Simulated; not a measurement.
Results of a calculation; reference values are marked as such.
Problem. Ionisation of Fm, [Rn] 5f12 7s2, to Fm+, [Rn] 5f12 7s1, under several functionals. Scalar-relativistic Kohn-Sham, spin-polarised, spherical densities, point nucleus; open shells are filled with parallel spins first (spin-orbit coupling, left out, can overturn this in heavy ions); a radial shooting solver on a logarithmic mesh with Libxc functionals. The NIST Atomic Spectra Database gives 6.5 eV (semi-empirical). Rank these functionals by the error of their Delta-SCF ionisation energy: PBEsol; RPBE; BLYP; Wu-Cohen GGA; revPBE; HCTH/407.

Solution. From best to worst: PBEsol 6.473 eV (-0.027); BLYP 6.566 eV (+0.066); RPBE 6.411 eV (-0.089); Wu-Cohen GGA 6.403 eV (-0.097); revPBE 6.382 eV (-0.118); HCTH/407 6.860 eV (+0.360). Open shells are spherical and high-spin; term and fine-structure splittings are not resolved. Spin-orbit splitting is averaged out at the scalar-relativistic level.

Timing: 12 timed runs behind this needed 0.63 to 0.96 s of wall time each (median 0.67 s), on one thread (processor not recorded).
